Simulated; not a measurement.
`[BH2][GaH][F]` + `BB1OC1F` → `[BH2][Ga]([BH2])[F]` + `FC1BO1` at 400 K and 1 bar (redistribution).

Program: an electronic-structure code. Geometries: PBE0-D4/def2-TZVP. ΔE: electronic, gas phase. CCSD(T)/CBS adds triple-zeta CCSD(T) − MP2 to the extrapolated MP2 energy (def2 sets, frozen cores). For Ga outer-core shells are correlated without core-valence functions, which leaves a few kJ/mol of doubt a bond. Scalar relativity is left out up to krypton.

| species | CCSD(T)/CBS energy (Eh) | H − E (kJ/mol) | S (J/(mol·K)) |
| --- | --- | --- | --- |
| `[BH2][GaH][F]` | -2050.32373 | 98.3 | 325.7 |
| `BB1OC1F` | -264.35927 | 149.1 | 330.9 |
| `[BH2][Ga]([BH2])[F]` | -2075.69014 | 140.3 | 371.9 |
| `FC1BO1` | -238.98850 | 111.0 | 285.7 |

H − E and S are ideal-gas, rigid-rotor, harmonic terms from PBE0-D4/def2-TZVP, for one conformer and one mirror image of each species. 1 Eh = 2625.50 kJ/mol, R = 8.31446 J/(mol·K).

Task: By hand: ΔE, ΔH, ΔS and ΔG.

Result: ΔE = (-2075.69014) + (-238.98850) − (-2050.32373) − (-264.35927) = 0.00436 Eh = 11.4 kJ/mol. Δ(H − E) = 140.3 + 111.0 − 98.3 − 149.1 = 3.9, so ΔH = 15.3 kJ/mol. ΔS = 371.9 + 285.7 − 325.7 − 330.9 = 1.0 J/(mol·K). ΔG = 15.3 − 400 × (1.0)/1000 = 14.9 kJ/mol.

Task: By hand: the equilibrium constant, and the temperature at which ΔG would vanish if ΔH and ΔS stayed fixed.

Result: log₁₀ K = −ΔG/(RT ln 10) = -1.9. ΔG = 0 at ΔH/ΔS = 15300 K, far beyond where these terms or the molecules hold.

The number of gas molecules stays the same, so ΔS is small and ΔH decides. A doubt of 5 kJ/mol in ΔE shifts log₁₀ K by 0.7 here. Other conformers and mirror images would add mixing entropy, several J/(mol·K) or more a flexible species. These are equilibria of isolated gas molecules and say nothing of rates. Largest T1 diagnostic: 0.016 (customary marks: 0.02 for closed shells, 0.045 for open ones).

Wall-clock times of runs on species here (6 to 8 atoms): PBE0-D4/def2-TZVP relaxation (4 runs), 11 to 34 s each; PBE0-D4/def2-TZVP vibrational analysis (4 runs), 44 s to 2.8 min each. They ran on 2 threads of various Arm Neoverse and Intel Xeon processors. The hosts were shared, so the times are rough. The program was a development build.
